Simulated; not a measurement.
Values are calculated unless marked as measured or tabulated.
Question: The table gives one normalised radial function P(r) = r R(r) of Fm+ in [Rn] 5f12 7s1 (r in bohr). Code: a radial shooting solver on a logarithmic mesh with Libxc functionals. Model: scalar-relativistic Kohn-Sham, B86b exchange with PBE correlation, spin-polarised, spherical densities, finite nucleus; open shells are filled with parallel spins first (spin-orbit coupling, left out, can overturn this in heavy ions); Fermi nuclear charge, rms radius 5.89 fm (estimated from 0.836 A^(1/3) + 0.57 fm).

| r | P |
|---|---|
| 0.002458 | 0.0431 |
| 0.002862 | 0.0451 |
| 0.003358 | 0.0466 |
| 0.003941 | 0.0474 |
| 0.004625 | 0.0471 |
| 0.005428 | 0.0456 |
| 0.006369 | 0.0424 |
| 0.007474 | 0.0372 |
| 0.008701 | 0.0301 |
| 0.01021 | 0.0203 |
| 0.01198 | 0.0080 |
| 0.01406 | -0.0066 |
| 0.0165 | -0.0227 |
| 0.01937 | -0.0392 |
| 0.02273 | -0.0542 |
| 0.02646 | -0.0648 |
| 0.03105 | -0.0695 |
| 0.03643 | -0.0648 |
| 0.04275 | -0.0486 |
| 0.05017 | -0.0208 |
| 0.05888 | 0.0159 |
| 0.0691 | 0.0547 |
| 0.08044 | 0.0845 |
| 0.09439 | 0.0972 |
| 0.1108 | 0.0816 |
| 0.13 | 0.0355 |
| 0.1525 | -0.0313 |
| 0.179 | -0.0967 |
| 0.2101 | -0.1323 |
| 0.2446 | -0.1173 |
| 0.287 | -0.0463 |
| 0.3368 | 0.0589 |
| 0.3952 | 0.1534 |
| 0.4638 | 0.1886 |
| 0.5443 | 0.1371 |
| 0.6387 | 0.0100 |
| 0.7436 | -0.1369 |
| 0.8726 | -0.2584 |
| 1.024 | -0.2961 |
| 1.202 | -0.2304 |
| 1.41 | -0.0757 |
| 1.655 | 0.1294 |
| 1.942 | 0.3373 |
| 2.261 | 0.4979 |
| 2.653 | 0.6004 |
| 3.113 | 0.6232 |
| 3.654 | 0.5701 |
| 4.288 | 0.4610 |
| 5.032 | 0.3289 |
| 5.905 | 0.2064 |
| 6.874 | 0.1168 |
| 8.067 | 0.0552 |
| 9.466 | 0.0219 |
| 11.11 | 0.0071 |

Which n and l does it have? It may be an empty orbital.

Answer: n = 7, l = 0: the number of nodes gives n - l - 1 = 6, the rise at small r (about r^(l+1), flatter next to the nucleus through relativity) gives l, and the extent must fit the shell. The curve is that of 7s down; the table hardly tells the two spins apart. 7s down (empty): eigenvalue -8.939 eV, 6 radial nodes at r = 0.0131, 0.0551, 0.142, 0.309, 0.646, 1.50 bohr, <r> = 3.45 bohr, 90 % of the charge inside 5.01 bohr.

Time and hardware: the run behind this needed 0.4 s on one thread (processor not recorded).
